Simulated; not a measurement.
Question: Charge is removed step by step from the 3d down level of the lutetium ion Lu+, starting from [Ar] 3d(up 5, down 5) 4s2 4p6 4d10 4f14 5s2 5p6 6s2. Calculated with a radial shooting solver on a logarithmic mesh with Libxc functionals: scalar-relativistic Kohn-Sham, PBE, spin-polarised, spherical densities, point nucleus. At the starting occupation the eigenvalue is -1593.5 eV. Estimate the energy to remove one whole electron from this level, the eigenvalue at the end, and how far E(n) bends from a straight line.

Answer: Delta-SCF 1619.7 eV; final eigenvalue -1651.4 eV; the deviation from the straight line is -7.225 eV at 0.5 electron removed, the largest on the grid computed. Slater's transition state (half an electron removed) gives 1622.0 eV. Integrating minus the eigenvalue over the occupation (Janak's theorem) gives 1622.1 eV. In this scalar-relativistic scheme the density is built from large components alone, so the theorem holds only approximately. The mean slope of the eigenvalue, de/dn, is 57.8 eV per electron.

Cost: 11 timed runs behind this needed 0.28 to 0.32 s of wall time each (median 0.31 s), on one thread (processor not recorded).
